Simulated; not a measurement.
Reaction (formal exchange of groups at a B–C bond): `CBC(N)[SiH3]` + `[SiH3][GeH3]` → `C[BH][GeH2][SiH3]` + `NC[SiH3]`

Computed with an electronic-structure code on PBE0-D4/def2-TZVP structures; ΔE is electronic, products minus reactants. CCSD(T)/CBS is the MP2 limit (def2-TZVPP, def2-QZVPP) plus CCSD(T) − MP2 in def2-TZVPP, frozen cores. Functionals use def2-TZVPP. For Ge outer-core shells are correlated without core-valence functions, which leaves a few kJ/mol of doubt a bond. Scalar relativity is left out up to krypton. One conformer a species, not always the lowest.

(1) Is it downhill or uphill in electronic energy at CCSD(T)/CBS, and by how much? (Best estimate.)

(2) What do these levels give: PBE0-D4, ωB97M-V, PBE, PBE0, MP2/def2-QZVPP, CCSD/CBS(def2)? (Best estimate.)

Largest T1 diagnostic among the species: 0.012.

## Answers

(1) Computed: Uphill: ΔE = +24.6 kJ/mol.

(2) The calculation gave: PBE0-D4 28.8, ωB97M-V 33.0, PBE 25.7, PBE0 26.2, MP2/def2-QZVPP 28.7, CCSD/CBS(def2) 22.9 kJ/mol.

The D4 term adds +5.0 kJ/mol with B3LYP and +2.7 kJ/mol with PBE0; it sums over pairs of atoms, weighted by their polarisabilities, and B3LYP, whose exchange is more repulsive, gets the larger term. In def2-TZVPP, CCSD(T) changes the Hartree–Fock value by +5.7 kJ/mol (the triples alone add +1.7 kJ/mol) and MP2 changes it by +8.5 kJ/mol.

B3LYP here is the variant with VWN-RPA as its local correlation; programs differ in this.

Wall times of runs on species here (8 to 15 atoms): PBE0-D4/def2-TZVPP single point (4 runs), 0.8 to 4.1 s each; wB97M-V/def2-TZVPP single point (4 runs), 3.4 to 16 s each; PBE0-D4/def2-TZVP relaxation (4 runs), 3.3 to 40 s each; CCSD(T)/def2-TZVPP single point (4 runs), 10 s to 16 min each. They ran on 2 to 4 threads of Arm Neoverse V1 or Arm Neoverse V2 (where recorded). Some hosts were shared, so the times are rough. The program was a development build.
